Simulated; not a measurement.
Nudged elastic band run: CH5FO3Si

Input:

```yaml
crystal:
  periodic: [false, false, false]
  atoms:
    - { symbol: O, position_ang: [-1.167512, -1.20485, -0.457319] }
    - { symbol: Si, position_ang: [-0.237876, -0.11619, 0.48016] }
    - { symbol: O, position_ang: [0.607385, -0.969159, 1.720555] }
    - { symbol: O, position_ang: [-1.007381, 1.17906, 1.308087] }
    - { symbol: C, position_ang: [0.723959, 0.70554, -0.987575] }
    - { symbol: F, position_ang: [0.175128, 0.049207, -2.161269] }
    - { symbol: H, position_ang: [-0.804438, -0.876766, -1.401939] }
    - { symbol: H, position_ang: [0.634655, -1.932023, 1.344188] }
    - { symbol: H, position_ang: [-1.234347, 0.757816, 2.224409] }
    - { symbol: H, position_ang: [0.545034, 1.806287, -1.074458] }
    - { symbol: H, position_ang: [1.830793, 0.544079, -0.974238] }
basis:
  gaussian: { orbitals: STO-3G }
hamiltonian:
  xc: pbe
  dispersion: d4
neb:
  order_check: false
  images: 5
  f_tol: 0.05
  max_iterations: 60
  initial_path: idpp
  final_atoms:
    - { symbol: O, position_ang: [-1.67225954, -1.07411758, -0.3436711] }
    - { symbol: Si, position_ang: [-0.27652333, -0.28708072, 0.29246576] }
    - { symbol: O, position_ang: [0.41257074, -1.61049549, 1.15574221] }
    - { symbol: O, position_ang: [-0.67389414, 1.04662083, 1.31909787] }
    - { symbol: C, position_ang: [0.88409231, 0.5877463, -1.00152019] }
    - { symbol: F, position_ang: [1.47979419, -0.27354259, -1.95605813] }
    - { symbol: H, position_ang: [-2.07664278, -0.35657892, -0.96862692] }
    - { symbol: H, position_ang: [1.32578175, -1.23479391, 1.46190933] }
    - { symbol: H, position_ang: [-1.30581712, 0.61855427, 2.01781011] }
    - { symbol: H, position_ang: [0.28655891, 1.38553211, -1.52433841] }
    - { symbol: H, position_ang: [1.68173899, 1.14115668, -0.43220954] }
```

Launched with:

```bash
$ dft run input.yaml --threads 1 --pin off --max-ram 2048MiB --backend cpu --events-out ev --progress --plain --runs-dir out
```

Output, in part (warnings, iteration lines, the closing report on the highest movable image, with atoms numbered from 0):

```
NEB end point (image 0): max|allowed force component| = 1.144e-2 eV/Å (the criterion of neb.relax_end_points is 1.000e-2)
NEB end point (image 6): max|allowed force component| = 1.179e-2 eV/Å (the criterion of neb.relax_end_points is 1.000e-2)
NEB iter   1: max|band force component| = 8.773e-1 eV/Å  barrier→ = 0.5095 eV  barrier← = 0.1850 eV  Δτ_max = 0.1167 Å  (169 SCF iters)
NEB iter   2: max|band force component| = 4.429e-1 eV/Å  barrier→ = 0.3996 eV  barrier← = 0.0750 eV  CI = image 3  Δτ_max = 0.1989 Å  (134 SCF iters)
NEB iter   3: max|band force component| = 3.139e-1 eV/Å  barrier→ = 0.3732 eV  barrier← = 0.0486 eV  CI = image 3  Δτ_max = 0.0622 Å  (131 SCF iters)
NEB iter   4: max|band force component| = 1.309e-1 eV/Å  barrier→ = 0.3663 eV  barrier← = 0.0418 eV  CI = image 3  Δτ_max = 0.0978 Å  (130 SCF iters)
NEB iter   5: max|band force component| = 1.073e-1 eV/Å  barrier→ = 0.3631 eV  barrier← = 0.0386 eV  CI = image 3  Δτ_max = 0.0449 Å  (131 SCF iters)
NEB iter   6: max|band force component| = 6.560e-2 eV/Å  barrier→ = 0.3610 eV  barrier← = 0.0365 eV  CI = image 3  Δτ_max = 0.1563 Å  (133 SCF iters)
NEB iter   7: max|band force component| = 1.467e-1 eV/Å  barrier→ = 0.3605 eV  barrier← = 0.0359 eV  CI = image 3  Δτ_max = 0.0445 Å  (136 SCF iters)
NEB iter   8: max|band force component| = 4.292e-2 eV/Å  barrier→ = 0.3601 eV  barrier← = 0.0355 eV  CI = image 3  Δτ_max = 0.0762 Å  (121 SCF iters)
NEB iter   9: max|band force component| = 1.399e-1 eV/Å  barrier→ = 0.3589 eV  barrier← = 0.0344 eV  CI = image 3  Δτ_max = 0.0382 Å  (25 SCF iters)
NEB iter  10: max|band force component| = 5.074e-2 eV/Å  barrier→ = 0.3581 eV  barrier← = 0.0336 eV  CI = image 3  Δτ_max = 0.0763 Å  (130 SCF iters)
NEB iter  11: max|band force component| = 3.628e-2 eV/Å  barrier→ = 0.3565 eV  barrier← = 0.0320 eV  CI = image 3  Δτ_max = 0.0762 Å  (130 SCF iters)
NEB iter  12: max|band force component| = 7.637e-2 eV/Å  barrier→ = 0.3548 eV  barrier← = 0.0303 eV  CI = image 3  Δτ_max = 0.1518 Å  (25 SCF iters)
NEB iter  13: max|band force component| = 1.006e-1 eV/Å  barrier→ = 0.3517 eV  barrier← = 0.0271 eV  CI = image 3  Δτ_max = 0.0762 Å  (126 SCF iters)
NEB iter  14: max|band force component| = 8.420e-2 eV/Å  barrier→ = 0.3495 eV  barrier← = 0.0250 eV  CI = image 3  Δτ_max = 0.0764 Å  (128 SCF iters)
NEB iter  15: max|band force component| = 9.520e-2 eV/Å  barrier→ = 0.3471 eV  barrier← = 0.0225 eV  CI = image 3  Δτ_max = 0.0764 Å  (131 SCF iters)
NEB iter  16: max|band force component| = 1.081e-1 eV/Å  barrier→ = 0.3441 eV  barrier← = 0.0195 eV  CI = image 3  Δτ_max = 0.0763 Å  (130 SCF iters)
NEB iter  17: max|band force component| = 1.359e-1 eV/Å  barrier→ = 0.3399 eV  barrier← = 0.0154 eV  CI = image 3  Δτ_max = 0.0765 Å  (129 SCF iters)
NEB iter  18: max|band force component| = 1.886e-1 eV/Å  barrier→ = 0.3336 eV  barrier← = 0.0091 eV  CI = image 3  Δτ_max = 0.0768 Å  (129 SCF iters)
NEB iter  19: max|band force component| = 2.513e-1 eV/Å  barrier→ = 0.3244 eV  barrier← = -0.0002 eV  CI = image 3  Δτ_max = 0.0767 Å  (131 SCF iters)
NEB iter  20: max|band force component| = 1.259e0 eV/Å  barrier→ = 0.3196 eV  barrier← = -0.0049 eV  CI = image 5  Δτ_max = 0.0764 Å  (125 SCF iters)
NEB iter  21: max|band force component| = 1.113e0 eV/Å  barrier→ = 0.3209 eV  barrier← = -0.0036 eV  CI = image 5  Δτ_max = 0.1543 Å  (131 SCF iters)
NEB iter  22: max|band force component| = 8.965e-1 eV/Å  barrier→ = 0.3562 eV  barrier← = 0.0317 eV  CI = image 3  Δτ_max = 0.2000 Å  (142 SCF iters)
NEB iter  23: max|band force component| = 1.179e0 eV/Å  barrier→ = 0.3197 eV  barrier← = -0.0048 eV  CI = image 5  Δτ_max = 0.2000 Å  (147 SCF iters)
NEB iter  24: max|band force component| = 8.064e-1 eV/Å  barrier→ = 0.3576 eV  barrier← = 0.0331 eV  CI = image 3  Δτ_max = 0.1954 Å  (148 SCF iters)
NEB iter  25: max|band force component| = 1.082e0 eV/Å  barrier→ = 0.3198 eV  barrier← = -0.0048 eV  CI = image 5  Δτ_max = 0.2000 Å  (149 SCF iters)
NEB iter  26: max|band force component| = 8.130e-1 eV/Å  barrier→ = 0.3397 eV  barrier← = 0.0152 eV  CI = image 3  Δτ_max = 0.2000 Å  (149 SCF iters)
NEB iter  27: max|band force component| = 6.579e-1 eV/Å  barrier→ = 0.3209 eV  barrier← = -0.0036 eV  CI = image 5  Δτ_max = 0.2000 Å  (137 SCF iters)
NEB iter  28: max|band force component| = 3.525e-1 eV/Å  barrier→ = 0.3217 eV  barrier← = -0.0029 eV  CI = image 5  Δτ_max = 0.1295 Å  (145 SCF iters)
NEB iter  29: max|band force component| = 3.339e-1 eV/Å  barrier→ = 0.3222 eV  barrier← = -0.0023 eV  CI = image 5  Δτ_max = 0.0982 Å  (129 SCF iters)
NEB iter  30: max|band force component| = 1.559e-1 eV/Å  barrier→ = 0.3228 eV  barrier← = -0.0018 eV  CI = image 5  Δτ_max = 0.2000 Å  (128 SCF iters)
NEB iter  31: max|band force component| = 2.676e-1 eV/Å  barrier→ = 0.3232 eV  barrier← = -0.0013 eV  CI = image 5  Δτ_max = 0.0986 Å  (146 SCF iters)
NEB iter  32: max|band force component| = 1.094e-1 eV/Å  barrier→ = 0.3235 eV  barrier← = -0.0010 eV  CI = image 5  Δτ_max = 0.0787 Å  (126 SCF iters)
NEB iter  33: max|band force component| = 1.469e-1 eV/Å  barrier→ = 0.3238 eV  barrier← = -0.0008 eV  CI = image 5  Δτ_max = 0.0392 Å  (134 SCF iters)
NEB iter  34: max|band force component| = 7.801e-2 eV/Å  barrier→ = 0.3239 eV  barrier← = -0.0006 eV  CI = image 5  Δτ_max = 0.0394 Å  (129 SCF iters)
NEB iter  35: max|band force component| = 6.472e-2 eV/Å  barrier→ = 0.3241 eV  barrier← = -0.0005 eV  CI = image 5  Δτ_max = 0.0201 Å  (131 SCF iters)
NEB iter  36: max|band force component| = 3.250e-2 eV/Å  barrier→ = 0.3242 eV  barrier← = -0.0003 eV  CI = image 5  Δτ_max = 0.0000 Å  (258 SCF iters)
Total energy: -17610.58192218 eV, -647.1769487589 hartree
Atom 0 at    -1.961848    -0.445685     0.035515 Å, force     0.000883    -0.000459    -0.000510 eV/Å
Atom 1 at    -0.286960    -0.189525     0.353273 Å, force     0.000920     0.000284     0.000176 eV/Å
Atom 2 at     0.084191    -1.702082     1.092595 Å, force     0.000367     0.000178     0.000426 eV/Å
Atom 3 at    -0.002297     1.153546     1.404944 Å, force    -0.000491     0.000285    -0.000520 eV/Å
Atom 4 at     0.803776     0.309085    -1.178526 Å, force     0.000910     0.002437    -0.001905 eV/Å
Atom 5 at     0.636890    -0.507359    -2.324440 Å, force    -0.001987    -0.000206    -0.000902 eV/Å
Atom 6 at    -2.219587     0.384840    -0.523612 Å, force    -0.000138    -0.000497    -0.000375 eV/Å
Atom 7 at     1.110489    -1.655887     1.208887 Å, force     0.000064     0.000427     0.000389 eV/Å
Atom 8 at    -0.555857     0.909191     2.244330 Å, force    -0.000082    -0.000022    -0.000074 eV/Å
Atom 9 at     0.573551     1.380790    -1.432723 Å, force    -0.000832     0.001077     0.001482 eV/Å
Atom 10 at     1.883051     0.306087    -0.859641 Å, force     0.000386    -0.003504     0.001813 eV/Å
Dipole moment:     0.141883     0.255799     0.095496 e Å
```

The forces met the threshold. The band force fell under the threshold earlier too, but the program's further tests of the path sent the band on. The highest image is an end point: on this band no image between the ends rises above it. Limits of this set-up: minimal basis.

Final band (atoms are numbered from 1 in the order of the input):

| image | path coordinate (Å) | energy (kcal/mol) | dihedral O1–Si2–O3–H8 (°) |
| --- | --- | --- | --- |
| 0 | 0.00 | 0.0 | 22 |
| 1 | 0.95 | 1.4 | 72 |
| 2 | 1.91 | 3.1 | 147 |
| 3 | 2.86 | 4.7 | 175 |
| 4 | 3.81 | 7.3 | 176 |
| 5 | 4.77 | 7.5 | 174 |
| 6 | 5.19 | 7.5 | 173 |

Run time: 3.9 min on 1 thread of Intel(R) Xeon(R) 6975P-C (Granite Rapids) (shared host), peak memory 0.11 GiB.
